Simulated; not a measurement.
`C#CBF` + `C#C[SeH]` → `C#C[Se]BF` + `C#C`  (ligand exchange at a B–C bond)

Calculated with an electronic-structure code (gas phase, PBE0-D4/def2-TZVP geometries, no zero-point term in ΔE). CCSD(T)/CBS adds triple-zeta CCSD(T) − MP2 to the extrapolated MP2 energy (def2 sets, frozen cores). This one scheme is used for every species. Functionals use def2-TZVPP. B3LYP here is the variant with VWN-RPA as its local correlation; programs differ in this. For Se outer-core shells are correlated without core-valence functions, which leaves a few kJ/mol of doubt a bond. Scalar relativity is left out up to krypton. One conformer a species, not always the lowest.

```
     level  ΔE (kcal/mol)
    B97M-V           -3.4
r2SCANh-D4           -5.1
    r2SCAN           -4.9
     B3LYP           -3.3
```

(1) What does CCSD(T)/CBS give? (An estimate is asked.)

(2) What do rigid-rotor, harmonic-oscillator terms from PBE0-D4/def2-TZVP frequencies (298.15 K, 1 bar) make of the CCSD(T)/CBS value? (An estimate is asked.)

Largest T1 diagnostic among the species: 0.015.

Results:

(1) The calculation gave: -5.9 kcal/mol. The listed levels differ from it by 2.5, 0.8, 1.0, 2.6 kcal/mol.

(2) The program gave: ΔZPE = +1.2 kcal/mol, ΔH = -4.6 kcal/mol, ΔS = -25 J/(mol·K), ΔG = -2.8 kcal/mol.

At CCSD(T), def2-SVP lies +1.9 kcal/mol from the extrapolated value and def2-TZVPP +0.5 kcal/mol. Leaving LDA and LC-ωPBE aside and taking each functional with its dispersion term where it has one, the values, not all of them listed here, spread over 1.9 kcal/mol, from PBE-QIDH to B97M-V.

CCSD(T)/CBS has its own doubt, a few kJ/mol and more with outer-core shells, so smaller differences from it don't rank the levels.

Wall times of runs on species here (4 to 7 atoms): PBE0-D4/def2-TZVPP single point (4 runs), 0.4 to 3.9 s each; r2SCANh-D4/def2-TZVPP single point (4 runs), 0.6 to 6 s each; PBE0-D4/def2-TZVP relaxation (4 runs), 2.4 to 41 s each; PBE0-D4/def2-TZVP vibrational analysis (4 runs), 6 s to 2.8 min each. They ran on 2 threads of AMD EPYC 7B13 or Intel Xeon Platinum 8259CL (where recorded). Some hosts were shared, so the times are rough. The program was a development build.
